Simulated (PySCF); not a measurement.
C₂H₉FSi₃, SMILES [SiH2]1[Si]([SiH2]C1)(C)F. Atoms are numbered in the order given.

```xyz
15

C      2.4041     1.0311     0.0000
Si     0.9013    -0.0758     0.0000
F      1.4067    -1.6425     0.0000
Si    -0.9228     0.2269     1.4448
C     -2.0674    -0.2591     0.0000
Si    -0.9228     0.2269    -1.4448
H      3.0243     0.8544     0.8929
H      3.0243     0.8544    -0.8929
H      2.0873     2.0866     0.0000
H     -1.1000    -0.5564     2.7030
H     -1.0785     1.6823     1.7569
H     -3.0797     0.1720     0.0000
H     -2.1593    -1.3603     0.0000
H     -1.0785     1.6823    -1.7569
H     -1.1000    -0.5564    -2.7030
```

The structure is a stationary point at ωB97X-D3(BJ)/def2-SVP. This is a generated structure with no PubChem entry under its InChIKey; it may be hypothetical.

Calculation: HF/def2-TZVP run with PySCF.

Atomic charges (e):

| atom | Mulliken | IAO | meta-Löwdin |
|---|---|---|---|
| C1 | -0.50 | -0.70 | -0.57 |
| Si2 | 0.60 | 0.92 | 0.84 |
| F3 | -0.44 | -0.60 | -0.58 |
| Si4 | 0.21 | 0.58 | 0.47 |
| C5 | -0.57 | -0.84 | -0.69 |
| Si6 | 0.21 | 0.58 | 0.47 |
| H7 | 0.13 | 0.14 | 0.11 |
| H8 | 0.13 | 0.14 | 0.11 |
| H9 | 0.13 | 0.14 | 0.12 |
| H10 | -0.05 | -0.15 | -0.12 |
| H11 | -0.05 | -0.17 | -0.14 |
| H12 | 0.13 | 0.14 | 0.11 |
| H13 | 0.14 | 0.14 | 0.11 |
| H14 | -0.05 | -0.17 | -0.14 |
| H15 | -0.05 | -0.15 | -0.12 |

Computed Mayer and Wiberg (Löwdin basis) orders of the bonds:
```
bond     Mayer  Wiberg
-------  -----  ------
C1–Si2    0.97    1.21
Si2–F3    0.90    1.54
Si2–Si4   0.96    0.99
Si4–C5    0.93    1.14
Si2–Si6   0.96    0.99
C5–Si6    0.93    1.14
C1–H7     0.96    0.91
C1–H8     0.96    0.91
C1–H9     0.95    0.90
Si4–H10   0.97    0.94
Si4–H11   0.96    0.93
C5–H12    0.94    0.88
C5–H13    0.94    0.85
Si6–H14   0.96    0.93
Si6–H15   0.97    0.94
```
